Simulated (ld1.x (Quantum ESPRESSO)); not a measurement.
**Pseudopotential generation for curium (Cm): TM, LDA (PZ), fully relativistic.**

- Element: Cm (Z = 96)
- Generator: ld1.x (Quantum ESPRESSO) 7.5
- Type: norm-conserving Troullier–Martins (Kleinman–Bylander form)
- Functional: LDA (PZ)
- Relativity: fully relativistic
- Frozen core: [Xe] 4f14 5d10
- Valence charge: 18
- Reference configuration: 5f7 6s2 6p6 6d2 7s1 7p0
- Partial waves: 6p (bound): rc 2.80 bohr; 6d (bound): rc 4.05 bohr; 5f (bound): rc 1.15 bohr; 6s (bound): rc 1.30 bohr
- Local potential: the s channel
- Core correction: Bessel-smoothed model core inside 0.80 bohr

Open shells are filled in proportion to 2j + 1 (rel_dist='average').

Occupied shells without a wave of their own: 7s. They enter only through the test configuration that unscreens the potential, and ld1.x also counts them in the model core charge.

Poles of the logarithmic derivatives, all-electron (AE) and pseudo (PS). s: poles at 0.1, 3.2 (AE) and 0.1, 3.1 (PS) Ry. p1/2: poles at 0.7, 3.9 (AE) and 0.6, 3.8 (PS) Ry. p3/2: poles at -1.6, 1.0, 4.5 (AE) and -1.6, 1.0, 4.0 (PS) Ry. d3/2: poles at 0.0, 2.2 (AE) and 0.0, 2.3 (PS) Ry. d5/2: poles at 0.1, 2.4 (AE) and 0.1, 2.4 (PS) Ry. f5/2: poles at -0.5, 1.6, 4.4 (AE) and -0.5, 1.6, 4.5 (PS) Ry. f7/2: poles at -0.4, 1.6, 4.4 (AE) and -0.4, 1.6, 4.5 (PS) Ry. Test radius 4.39 bohr.

- Largest excitation error: -396 meV (all-electron minus pseudo) for 5f7 6s2 6p6 6d1 7s0 7p0, out of 7 test configurations

A Bessel basis up to 400 Ry misses an occupied level by 0.89 Ry, so cutoffs and ghosts were not judged. ld1.x takes every shell without a wave as core, so the model core holds the 7s electrons as well and exchange and correlation see them twice. This cancels in the reference configuration, but the file is broken for other ones, and its errors say nothing about a proper core correction.

The calculation behind this took 3.2 s of wall time on one thread (processor not recorded).
